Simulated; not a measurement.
Input (B97M-V/def2-TZVPD):

Input:
```yaml
crystal:
  periodic: [false, false, false]
  atoms:
    - {symbol: W, position_ang: [0.03710101, 0.05296509, 0.04995165]}
    - {symbol: O, position_ang: [1.51758210, -0.55095755, -0.55741779]}
    - {symbol: O, position_ang: [-0.51686346, -0.91891025, 1.34379327]}
    - {symbol: F, position_ang: [-1.19458044, 0.87105840, -1.10971402]}
basis:
  gaussian:
    orbitals: def2-TZVPD
hamiltonian:
  xc: {name: B97M-V}
magnetization: {spin_polarized: true, initial_magnetization: 1}
output: {forces: true}
```

End of the output:

```
integrals: 0.09 GiB planned
911 factors; their error is unknown
mean field: 0.90 GiB planned
mean field evaluation 1: about -8620.7628 eV, gradient 7.6e1 eV
mean field evaluation 2: about -8285.4953 eV, gradient 2.5e2 eV
mean field evaluation 4: about -8637.0058 eV, gradient 3.5e1 eV
mean field evaluation 8: about -8640.8293 eV, gradient 1.5e-1 eV
mean field evaluation 16: about -8640.8267 eV, gradient 1.6e-3 eV
mean field -8640.82670212 eV, -317.5445243404 hartree, gradient 8.8e-5 eV, S^2 0.758272; 0 other end points of the search recorded, 0 dependent functions left out
the calculation of the forces begins
reference -8640.82678301 eV, -317.5445273127 hartree; 20, 19 occupied and 143, 144 virtual orbitals, 911 factors
Total energy: -8640.82678301 eV, -317.5445273127 hartree
Atom 0 at     0.037101     0.052965     0.049952 Å, force    -0.002221    -0.039319    -0.009986 eV/Å
Atom 1 at     1.517582    -0.550958    -0.557418 Å, force    -0.177855     0.052012     0.057137 eV/Å
Atom 2 at    -0.516863    -0.918910     1.343793 Å, force     0.054927     0.094113    -0.160400 eV/Å
Atom 3 at    -1.194580     0.871058    -1.109714 Å, force     0.125149    -0.106805     0.113248 eV/Å
Dipole moment:    -0.099394     0.441909    -0.020834 e Å
```
